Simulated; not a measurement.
`C=C=[CH][ZnH]` + `C[SiH2]N` → `C[SiH2][NH][ZnH]` + `C=C=C` at 600 K and 1 bar (ligand exchange at a Zn–C bond).

Calculated with an electronic-structure code (gas phase, PBE0-D4/def2-TZVP geometries, no zero-point term in ΔE). CBS: MP2 limit from def2 TZ/QZ plus the TZ coupled-cluster correction, frozen cores. This one scheme is used for every species. Scalar relativity is left out up to krypton. Each species was taken in one conformer, which may not be the lowest.

```json
{"species": "`C=C=[CH][ZnH]`", "CCSD(T)/CBS energy (Eh)": "-1894.86314", "H − E (kJ/mol)": "184.1", "S (J/(mol·K))": "383.0"}
{"species": "`C[SiH2]N`", "CCSD(T)/CBS energy (Eh)": "-386.08232", "H − E (kJ/mol)": "261.1", "S (J/(mol·K))": "384.5"}
{"species": "`C[SiH2][NH][ZnH]`", "CCSD(T)/CBS energy (Eh)": "-2164.46335", "H − E (kJ/mol)": "263.6", "S (J/(mol·K))": "454.8"}
{"species": "`C=C=C`", "CCSD(T)/CBS energy (Eh)": "-116.49399", "H − E (kJ/mol)": "180.1", "S (J/(mol·K))": "293.9"}
```

H − E and S are ideal-gas, rigid-rotor, harmonic terms from PBE0-D4/def2-TZVP, for one conformer and one mirror image of each species. 1 Eh = 2625.50 kJ/mol, R = 8.31446 J/(mol·K).

Task: By hand: ΔE, ΔH, ΔS and ΔG.

Result: ΔE = (-2164.46335) + (-116.49399) − (-1894.86314) − (-386.08232) = -0.01188 Eh = -31.2 kJ/mol. Δ(H − E) = 263.6 + 180.1 − 184.1 − 261.1 = -1.5, so ΔH = -32.7 kJ/mol. ΔS = 454.8 + 293.9 − 383.0 − 384.5 = -18.8 J/(mol·K). ΔG = -32.7 − 600 × (-18.8)/1000 = -21.4 kJ/mol.

Task: By hand: the equilibrium constant, and the temperature at which ΔG would vanish if ΔH and ΔS stayed fixed.

Result: log₁₀ K = −ΔG/(RT ln 10) = 1.9. ΔG = 0 at ΔH/ΔS = 1739 K, though so small a ΔS makes that figure unsure.

TΔS isn't small against ΔH here. A doubt of 5 kJ/mol in ΔE shifts log₁₀ K by 0.4 here. Other conformers and mirror images would add mixing entropy, several J/(mol·K) or more a flexible species. Modes under 60 cm⁻¹, often nearly free rotors, make the harmonic entropy too high. These are equilibria of isolated gas molecules and say nothing of rates. Largest T1 diagnostic: 0.015 (customary marks: 0.02 for closed shells, 0.045 for open ones).

Wall times of runs on species here (7 to 11 atoms): PBE0-D4/def2-TZVP relaxation (4 runs), 4.2 to 52 s each; PBE0-D4/def2-TZVP vibrational analysis (4 runs), 21 s to 2.6 min each. They ran on 2 to 4 threads of various AMD EPYC, Arm Neoverse and Intel Xeon processors (where recorded). Some hosts were shared, so the times are rough. The program was a development build.
